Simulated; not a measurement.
**Relative stability**

The two ends of one reaction step of CH9ClF2OSi2, singlet (PBE0-D4/def2-TZVP).

A:

```tsv
atom	x (Å)	y (Å)	z (Å)
Si1	-0.1165	-1.2146	-0.4326
Si2	-1.1405	-0.7341	1.6295
F3	0.0310	-2.8020	-0.5528
F4	1.4157	-0.6921	-0.3778
C5	-0.8884	-0.5788	-1.9792
H6	0.8351	2.3002	0.3152
Cl7	-0.4718	2.5061	0.1930
H8	2.7833	1.8272	1.3051
O9	2.4162	1.8160	0.4173
H10	-0.2213	0.0564	2.4874
H11	-1.4397	-2.0240	2.3096
H12	-2.4093	0.0060	1.4194
H13	-0.9435	0.5112	-1.9576
H14	-0.3046	-0.8903	-2.8493
H15	-1.9019	-0.9739	-2.0853
H16	2.3562	0.8864	0.1582
```

B:

Si1  (-0.374, -0.250, -1.262)
Si2  (-0.593, -0.296, 2.951)
F3  (-1.254, -1.137, -0.292)
F4  (1.137, -0.523, -0.857)
C5  (-0.670, -0.683, -3.014)
H6  (1.863, 2.114, 0.796)
Cl7  (-0.770, 1.697, -0.848)
H8  (0.458, 0.253, 2.056)
O9  (2.715, 1.713, 0.608)
H10  (-0.292, 0.102, 4.350)
H11  (-0.610, -1.776, 2.847)
H12  (-1.914, 0.252, 2.554)
H13  (-0.039, -0.077, -3.667)
H14  (-0.439, -1.737, -3.184)
H15  (-1.714, -0.506, -3.278)
H16  (2.495, 0.852, 0.242)
(Å)

Basis: def2-TZVPP; cores frozen in the correlated methods. B3LYP uses VWN-RPA correlation.

Problem. Which structure is lower at CCSD(T), and by how much? (An estimate is asked for; the value comes from the calculation.)

Solution. Computed: B, by 0.930 eV (electronic energy, against the other). By their contacts, A is a complex of CH₆F₂Si₂ ([CH3][Si]([F])([F])[SiH3]) + HCl + H₂O and B is a complex of CH₃ClF₂Si ([CH3][Si]([F])([F])[Cl]) + SiH₄ + H₂O.

All methods give the same order:

| method | E(B) − E(A) (eV) |
| --- | --- |
| SPW92 | -0.425 |
| PBE-D4 | -0.637 |
| BLYP-D4 | -0.756 |
| r2SCAN-D4 | -0.842 |
| B97M-V | -0.907 |
| PBE0-D4 | -0.746 |
| B3LYP-D4 | -0.826 |
| r2SCAN0-D4 | -0.888 |
| BHLYP-D4 | -0.936 |
| CAM-B3LYP-D4 | -0.852 |
| wB97X-V | -0.872 |
| wB97M-V | -0.933 |
| B2PLYP | -0.928 |
| PBE-QIDH | -0.891 |
| RPA on PBE | -0.962 |
| HF | -1.278 |
| MP2 | -0.981 |
| CCSD | -0.979 |
| CCSD(T) | -0.930 |

T1 diagnostic: at most 0.011.

Labels in which every atom is bracketed show which atoms are joined, not bond orders.

For scale, one of the runs: CCSD(T)/def2-TZVPP, 376 basis functions, launched by `dft run in.yaml --threads 5 --pin off --events-out ev --progress --plain --max-ram 66560MiB --backend cuda --devices 0, --max-vram 37GiB`. Hardware: 5 CPU threads of an AMD EPYC 7R13 and a share of one NVIDIA H100, shared host. Wall time 25 s; peak host memory 0.93 GiB.
